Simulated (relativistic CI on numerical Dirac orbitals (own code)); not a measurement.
Radial Dirac CI calculation of Br.

Command:

```sh
python run_levels.py task.json out
```

Input:

```
atom Br  Z=35  charge=0  electrons=35
nucleus A=79  rms_radius_fm=4.1629
hamiltonian dirac-coulomb  breit=on  qed=on  c_scale=10
orbitals kli  potential=per-configuration
slater_scale 1
correlation none
mixing on
grid step=0.0125 r_max=100.6
scf mixing=0.1 start=green max_iterations=150 tolerance=2e-08 node_fill=0.05
configurations
  [Ar] 3d10 4s2 4p5
  [Ar] 3d10 4s2 4p4 4d
  [Ar] 3d10 4s2 4p4 5s
  [Ar] 3d10 4s 4p6
  [Ar] 3d10 4s2 4p4 5p
end
```

Output:

```
SCF 1: [Ar] 3d10 4s2 4p5
 iter      energy (Ha)   residual   last orbital (Ha)
    1     -2569.805631   1.12e+00     -0.60369
    2     -2570.808935   9.06e-01     -0.54933
    3     -2572.695634   1.06e-01     -0.38155
    4     -2572.514905   3.53e-01     -0.32725
    5     -2572.725772   5.98e-02     -0.46935
    6     -2572.727923   3.41e-02     -0.46392
    7     -2572.728574   2.60e-03     -0.45075
    8     -2572.728541   2.08e-03     -0.45077
    9     -2572.728468   1.10e-04     -0.45051
   10     -2572.728466   7.83e-05     -0.45050
   11     -2572.728466   7.25e-06     -0.45042
   12     -2572.728466   7.42e-07     -0.45042
   13     -2572.728466   3.05e-08     -0.45042
   14     -2572.728466   2.63e-08     -0.45042
   15     -2572.728466   4.40e-10     -0.45042
SCF 2: [Ar] 3d10 4s2 4p4 4d
 iter      energy (Ha)   residual   last orbital (Ha)
    1     -2569.800536   1.02e+00     -0.06360
    2     -2570.662045   8.24e-01     -0.06189
    3     -2572.333476   1.22e-01     -0.05817
    4     -2572.336985   1.13e-01     -0.05986
    5     -2572.360190   3.29e-02     -0.06062
    6     -2572.362713   6.18e-03     -0.05892
    7     -2572.362460   4.87e-03     -0.05915
    8     -2572.362263   8.00e-04     -0.05897
    9     -2572.362306   2.61e-04     -0.05894
   10     -2572.362294   3.29e-04     -0.05892
   11     -2572.362316   1.66e-05     -0.05889
   12     -2572.362315   2.32e-06     -0.05889
   13     -2572.362315   6.14e-07     -0.05889
   14     -2572.362315   3.75e-08     -0.05889
   15     -2572.362315   3.39e-08     -0.05889
   16     -2572.362315   1.08e-08     -0.05889
SCF 3: [Ar] 3d10 4s2 4p4 5s
 iter      energy (Ha)   residual   last orbital (Ha)
    1     -2569.858884   1.02e+00     -0.14445
    2     -2570.721188   8.30e-01     -0.14024
    3     -2572.401065   1.09e-01     -0.12567
    4     -2572.351717   1.88e-01     -0.13123
    5     -2572.430192   2.06e-02     -0.12924
    6     -2572.430386   2.24e-02     -0.12706
    7     -2572.430347   4.57e-03     -0.12704
    8     -2572.430227   4.76e-04     -0.12675
    9     -2572.430220   1.90e-04     -0.12671
   10     -2572.430220   1.75e-05     -0.12667
   11     -2572.430220   1.30e-05     -0.12667
   12     -2572.430219   1.59e-06     -0.12667
   13     -2572.430219   1.07e-07     -0.12667
   14     -2572.430219   8.85e-09     -0.12667
SCF 4: [Ar] 3d10 4s 4p6
 iter      energy (Ha)   residual   last orbital (Ha)
    1     -2569.339468   1.10e+00     -0.60369
    2     -2570.328049   8.91e-01     -0.54910
    3     -2572.164628   1.11e-01     -0.38173
    4     -2571.981204   3.55e-01     -0.32316
    5     -2572.194376   7.04e-02     -0.47396
    6     -2572.198108   3.18e-02     -0.46507
    7     -2572.199122   4.10e-03     -0.45064
    8     -2572.199080   3.60e-03     -0.45081
    9     -2572.198971   2.16e-04     -0.44976
   10     -2572.198970   1.87e-04     -0.44974
   11     -2572.198967   1.79e-05     -0.44961
   12     -2572.198967   1.18e-06     -0.44959
   13     -2572.198967   1.97e-07     -0.44959
      ... 2 steps not shown
SCF 5: [Ar] 3d10 4s2 4p4 5p
 iter      energy (Ha)   residual   last orbital (Ha)
    1     -2569.828208   1.01e+00     -0.09294
    2     -2570.684617   8.18e-01     -0.09083
    3     -2572.360031   1.11e-01     -0.08361
    4     -2572.327767   1.54e-01     -0.08514
    5     -2572.387689   1.74e-02     -0.08411
    6     -2572.388164   1.86e-02     -0.08367
    7     -2572.387878   2.81e-03     -0.08357
    8     -2572.387790   1.20e-04     -0.08356
    9     -2572.387784   2.68e-05     -0.08356
   10     -2572.387786   5.64e-06     -0.08356
   11     -2572.387786   3.23e-06     -0.08356
   12     -2572.387786   6.87e-07     -0.08356
   13     -2572.387786   1.56e-07     -0.08356
   14     -2572.387786   7.89e-09     -0.08356
orbital energies (Ha): 3s -8.6922  3p1/2 -6.5507  3p3/2 -6.5483  3d3/2 -2.7306  3d5/2 -2.7302  4s -0.8691  4p1/2 -0.4506  4p3/2 -0.4504
configuration averages (Ha): Dirac-Coulomb, Breit, QED
  4s2 4p5                      -2572.728466    0.012705    0.634204
  4s2 4p4 4d                   -2572.362315    0.012703    0.634259
  4s2 4p4 5s                   -2572.430219    0.012703    0.634290
  4s 4p6                       -2572.198967    0.012704    0.633731
  4s2 4p4 5p                   -2572.387786    0.012703    0.634259
levels: no., configuration, term, J, E (cm-1), weight
   1 4s2 4p5                2P*  3/2              0.0  1.00
   2 4s2 4p5                2P*  1/2             36.5  1.00
   3 4s2 4p4 5s             4P   5/2          58391.2  0.99
   4 4s2 4p4 5s             4P   3/2          58413.9  0.99
   5 4s2 4p4 5s             4P   1/2          58427.5  0.99
   6 4s2 4p4 5s             2P   3/2          61107.8  1.00
   7 4s2 4p4 5s             2P   1/2          61134.9  1.00
   8 4s2 4p4 5p             4P*  5/2          67366.9  1.00
   9 4s2 4p4 5p             4P*  3/2          67377.8  1.00
  10 4s2 4p4 5p             4P*  1/2          67384.5  1.00
  11 4s2 4p4 5p             4D*  7/2          68396.8  1.00
  12 4s2 4p4 5p             4D*  5/2          68412.3  1.00
  13 4s2 4p4 5p             4D*  3/2          68423.4  1.00
  14 4s2 4p4 5p             4D*  1/2          68430.0  1.00
lowest total energy -2572.081969 Ha
end: converged
```

Against the reference input this run has: speed of light × 10, SCF mixing 0.1, end of the grid at 100.6 bohr. The reference run ends at -2602.852441 Ha with Breit and QED terms. With a changed speed of light or nuclear radius the levels are not those of the real ion, and the QED model is not rescaled.

With so few configurations and no correlation, terms lie too far apart (by 10 to 50 % or more near neutrality), their order can be wrong, and levels of other configurations are missing.
